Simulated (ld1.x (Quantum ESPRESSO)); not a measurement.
**Building the ultrasoft potential for tungsten (W) (PBEsol, fully relativistic).**

* Element: tungsten
* Generator: ld1.x (Quantum ESPRESSO) 7.5
* Type: ultrasoft
* Functional: PBEsol
* Relativity: fully relativistic
* Frozen core: [Xe] 4f14
* Valence charge: 6
* Reference configuration: 5d4 6s0 6p0 (charge +2)
* Partial waves: 6s (bound, empty): rcut 2.10, rcutus 2.25 bohr; 6s channel at 0.35 Ry: rcut 2.10, rcutus 2.25 bohr; 6p (bound, empty): rcut 2.60, rcutus 3.05 bohr; 6p channel at -0.35 Ry: rcut 2.60, rcutus 3.05 bohr; 5d (bound): rcut 1.25, rcutus 1.65 bohr; 5d channel at 0.85 Ry: rcut 1.25, rcutus 1.65 bohr
* Local potential: all-electron potential smoothed inside 1.45 bohr (lloc = -1)
* Core correction: Bessel-smoothed model core inside 0.90 bohr
* Augmentation charge: built from norm-conserving waves at rcut, not smoothed further

Open shells are filled in proportion to 2j + 1 (rel_dist='average').

Question: Does the generator finish with these settings?

Answer: Yes, a potential is produced.

Question: Estimate the cutoffs (Ry, on a coarse ladder) from which the occupation-weighted sum of valence levels, in a spherical-Bessel basis at the reference potential, stays within 10 and 1 mRy of its value at 400 Ry.

Answer: 35 Ry and 45 Ry.

Question: Does the potential have ghost states?

Answer: Ghost states, extra bound levels that the all-electron valence spectrum of the same l lacks: s at -281.8 eV, p3/2 at -132.9 eV, p1/2 at -97.6 eV. A true bound ghost makes a file unfit for plane-wave use.

Question: Is the overlap operator S = 1 + Σ q|β⟩⟨β| positive definite (Bessel basis up to 400 Ry)?

Answer: Yes: its lowest eigenvalue is 0.20 (p3/2 channel).

Its largest configuration-test error is -121 meV (5d3 6s0 6p0). 5 of 7 tests not solved or not reliable. Not counted: 5d4 6s2 6p0 (solver errors, printed error -186 eV); 5d4 6s1.5 6p0 (solver errors, printed error -182 eV); 5d4 6s1 6p1 (solver errors, printed error -164 eV); 2 more.

Run time: the calculation behind this took 6.5 s (wall time) on one thread (processor not recorded).
